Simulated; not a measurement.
All-electron atom: the bohrium ion Bh3+ in [Rn] 5f14 6d(up 3.5, down 0.5) (fractional occupations, a model configuration).

All-electron calculation, non-relativistic Kohn-Sham, BLYP, spin-polarised, spherical densities, point nucleus; relativity is left out, which matters for an element this heavy. Program: a radial shooting solver on a logarithmic mesh with Libxc functionals.

Energy parts (eV):
total: -999709.14
kinetic: 999568.23
electron-nucleus: -2368443.79
Hartree: 384360.37
exchange-correlation: -15193.95

Orbitals (lengths in bohr, moments of r in powers of bohr; r(max) is where P^2 peaks; r(90%) holds 90 % of the orbital's charge):
orbital  occ.  eigenvalue (eV)       <r^4>  r(90%)    r(max)
1s up       1        -137505.8   1.782e-07  0.0251  0.009379
1s down     1        -137505.8   1.782e-07  0.0251  0.009379
2s up       1        -24614.38  0.00002720  0.0899   0.05054
2s down     1        -24614.27  0.00002720  0.0899   0.05054
2p up       3        -23936.53  0.00001671  0.0796   0.03904
2p down     3        -23936.44  0.00001671  0.0796   0.03904
3s up       1        -6540.488   0.0008346   0.210    0.1353
3s down     1        -6540.449   0.0008345   0.210    0.1353
3p up       3        -6197.309   0.0007128   0.203    0.1264
3p down     3        -6197.273   0.0007128   0.203    0.1264
3d up       5        -5555.475   0.0004405   0.181   0.09786
3d down     5        -5555.411   0.0004405   0.181   0.09786
4s up       1        -1807.851     0.01446   0.426    0.2895
4s down     1        -1807.790     0.01446   0.426    0.2895
4p up       3        -1640.883     0.01440   0.427    0.2850
4p down     3        -1640.816     0.01440   0.427    0.2850
4d up       5        -1327.216     0.01384   0.424    0.2709
4d down     5        -1327.133     0.01384   0.424    0.2709
4f up       7        -886.0654     0.01158   0.408    0.2234
4f down     7        -885.9868     0.01158   0.408    0.2234
5s up       1        -437.7816      0.2171   0.836    0.5722
5s down     1        -437.6278      0.2170   0.836    0.5723
5p up       3        -366.6850      0.2484   0.866    0.5827
5p down     3        -366.5332      0.2482   0.866    0.5827
5d up       5        -238.4959      0.3456   0.943    0.6061
5d down     5        -238.3310      0.3446   0.943    0.6061
5f up       7         -79.0343      0.9182    1.20    0.6641
5f down     7         -78.7079      0.8967    1.19    0.6639
6s up       1         -87.0720       4.962    1.83     1.191
6s down     1         -85.6709       4.883    1.82     1.186
6p up       3         -65.4587       7.432    2.03     1.280
6p down     3         -63.8606       7.361    2.03     1.274
6d up     3.5         -32.9219       23.90    2.74     1.574
6d down   0.5         -31.1623       25.54    2.78     1.569

The highest occupied level is 6d down at -31.162 eV. The spin density at the nucleus is -2.891 e/bohr^3 (1s -0.027, 2s -0.088, 3s -0.122, 4s 0.008, 5s 0.284, 6s -2.948). The density falls to 0.001 e/bohr^3 at r = 3.60 bohr.

Cost: the run behind this took 0.38 s of wall time on one thread (processor not recorded).
